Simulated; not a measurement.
Results of a calculation; reference values are marked as such.
Xe XII, configuration [Ar] 3d9 4s2 4p6 4d8 (not the ground configuration).

Code: a radial shooting solver on a logarithmic mesh with Libxc functionals. Model: scalar-relativistic Kohn-Sham, LDA (Slater exchange, Perdew-Wang correlation), spin-polarised, spherical densities, finite nucleus; open shells are filled with parallel spins first (spin-orbit coupling, left out, can overturn this in heavy ions); Fermi nuclear charge, rms radius 4.7859 fm.

Energy parts (eV):
total: -200813.877
kinetic: 211205.860
electron-nucleus: -476693.711
Hartree: 69351.675
exchange-correlation: -4677.702

Orbitals (lengths in bohr, moments of r in powers of bohr; r(90%) holds 90 % of the orbital's charge):
orbital  occ.  eigenvalue (eV)  r(90%)
1s up       1        -34584.18  0.0480
1s down     1        -34584.07  0.0480
2s up       1        -5596.906   0.177
2s down     1        -5593.500   0.177
2p up       3        -5051.088   0.163
2p down     3        -5048.382   0.163
3s up       1        -1324.858   0.447
3s down     1        -1321.464   0.447
3p up       3        -1148.775   0.452
3p down     3        -1145.324   0.452
3d up       5        -890.1266   0.433
3d down     4        -886.0235   0.434
4s up       1        -396.1128   0.989
4s down     1        -393.2055   0.991
4p up       3        -337.7234    1.05
4p down     3        -334.8906    1.05
4d up       5        -251.4786    1.17
4d down     3        -248.7550    1.17

The highest occupied level is 4d down at -248.76 eV. Spin moment in Bohr magnetons: 3.

Time and hardware: the run behind this needed 0.36 s on one thread (processor not recorded).
